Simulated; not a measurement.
The structure below was handed to an optimiser as a first guess. SiCH2, start arrangement: two intended bridges, planar ring.

```xyz
4

Si     0.0000     0.0000    -1.0650
C      0.0000     0.0000     1.0650
H      1.1035     0.0000     0.0000
H     -1.1035     0.0000     0.0000
```
Charge 0, spin multiplicity 1.

The numbers are results of frozen-core CCSD(T)/def2-TZVP, restricted as run, not measurements.

After 16 energy evaluations the energy has fallen by 104.0 kcal/mol and the atoms rearrange to a network that is planar, 3 bonds (1 C with 3 neighbours, 1 Si with 1 neighbour), SMILES C=[Si]. Against the start: No longer counted as bonds: Si1–H3 (1.53 → 2.49 Å), Si1–H4 (1.53 → 2.49 Å). Newly counted as bonds: C2–H3 (1.53 → 1.09 Å), C2–H4 (1.53 → 1.09 Å). The end point (C2v): minimum.

Final geometry:
```xyz
4

Si     0.0000     0.0000    -1.5900
C      0.0000     0.0000     0.1300
H      0.9128     0.0000     0.7300
H     -0.9128     0.0000     0.7300
```

The log notes that the restricted HF determinant, a minimum among restricted ones, is lowered by spin polarisation, as is common in HF with low-lying triplets, stretched bonds or diradicals. The multiplicity was held at 1; other spin states were not compared, and one may lie lower. Bonds are judged by distance (1.2 times the sum of covalent radii, 1.32 for bridging hydrogen, 1.5 where pieces are held stiffly; atoms across a flat four-ring of two O, N, S or halogen bridges, and doubly bridged s-block atoms, are not joined).
